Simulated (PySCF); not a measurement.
Isomers of C5H14Si, from PBE0-D3(BJ)/def2-SVP geometry optimisation, gas phase (PySCF 2.14.0). One conformer each, no zero-point energy, no frequencies.

Question: Which is lowest in electronic energy at this level?
A. SiH2Me(tBu), `CC([SiH2]C)(C)C`: A = 3684, B = 1891, C = 1777 MHz, dipole 0.74 D
B. `CC[Si](C)(C)C` (SiEtMe3): A = 3016, B = 1845, C = 1842 MHz, dipole 0.05 D
C. `[CH3:1][CH2:2][CH2:3][CH2:4][CH2:5][SiH3:6]` with C1–C2–C3–C4 180°, C2–C3–C4–C5 180°, C3–C4–C5–Si6 180°: A = 12892, B = 782.5, C = 761.7 MHz, dipole 0.92 D

Answer: B. That is SiEtMe3, `CC[Si](C)(C)C`, 17.9 kcal/mol below the next.

```json
{"SMILES": "CC[Si](C)(C)C", "mapped SMILES": "–", "E (Eh)": "-487.90529", "relative (kcal/mol)": "0.0", "relative (kJ/mol)": "0.0", "dipole (D)": "0.05"}
{"SMILES": "[H][Si]([H])(C)C(C)(C)C", "mapped SMILES": "–", "E (Eh)": "-487.87673", "relative (kcal/mol)": "17.9", "relative (kJ/mol)": "75.0", "dipole (D)": "0.74"}
{"SMILES": "CCCCC[SiH3]", "mapped SMILES": "[CH3:1][CH2:2][CH2:3][CH2:4][CH2:5][SiH3:6]", "E (Eh)": "-487.86405", "relative (kcal/mol)": "25.9", "relative (kJ/mol)": "108.3", "dipole (D)": "0.92"}
```

Cost: 3 timed runs behind this (PBE0-D3(BJ)/def2-SVP geometry optimisation; inputs of 20 atoms) needed 53 s to 3.3 min of wall time each, on one thread of Arm Neoverse V1 or Intel Xeon at 2.5 GHz. The hosts were shared, so the times are rough.
